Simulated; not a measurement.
Results of a calculation; reference values are marked as such.
All-electron atom: Fr4+ in [Xe] 4f14 5d10 6s1 6p4 (not the ground configuration). Level of theory: scalar-relativistic Kohn-Sham, PBE, spin-polarised, spherical densities, finite nucleus; open shells are filled with parallel spins first (spin-orbit coupling, left out, can overturn this in heavy ions); Fermi nuclear charge, rms radius 5.6951 fm (a radial shooting solver on a logarithmic mesh with Libxc functionals).

Unscreened Slater integrals over Kohn-Sham orbitals (cm^-1). They are taken over the spin-up orbitals. Empty in this configuration: 5f.

F0(6p,6p): 99256
F2(6p,6p): 54977
F0(6p,6s): 106880
G1(6p,6s): 68332
F0(6p,5d): 119710
F2(6p,5d): 41565
G1(6p,5d): 13907
G3(6p,5d): 12910
F0(6p,5p): 122910
F2(6p,5p): 34758
G0(6p,5p): 6184.9
G2(6p,5p): 8528.9
F0(6p,5f): 102510
F2(6p,5f): 51581
G2(6p,5f): 42307
G4(6p,5f): 30187
F0(6s,6s): 117730
F0(6s,5d): 137750
G2(6s,5d): 26219
F0(6s,5p): 142490
G1(6s,5p): 12396
F0(6s,5f): 112470
G3(6s,5f): 41570
F0(5d,5d): 192250
F2(5d,5d): 101860
F4(5d,5d): 68962
F0(5d,5p): 209210
F2(5d,5p): 108480
G1(5d,5p): 134250
G3(5d,5p): 84335
F0(5d,5f): 133020
F2(5d,5f): 56199
F4(5d,5f): 34074
G1(5d,5f): 60797
G3(5d,5f): 36973
G5(5d,5f): 26125
F0(5p,5p): 232820
F2(5p,5p): 125840
F0(5p,5f): 137790
F2(5p,5f): 49635
G2(5p,5f): 33014
G4(5p,5f): 22292
F0(5f,5f): 108180
F2(5f,5f): 53933
F4(5f,5f): 34787
F6(5f,5f): 25335

Derived for the open shells (J is the average intra-shell exchange parameter used in DFT+U). 6p: J = F2/5 = 11000 cm^-1.

Run time: the calculation behind this took 0.41 s on one thread (processor not recorded).
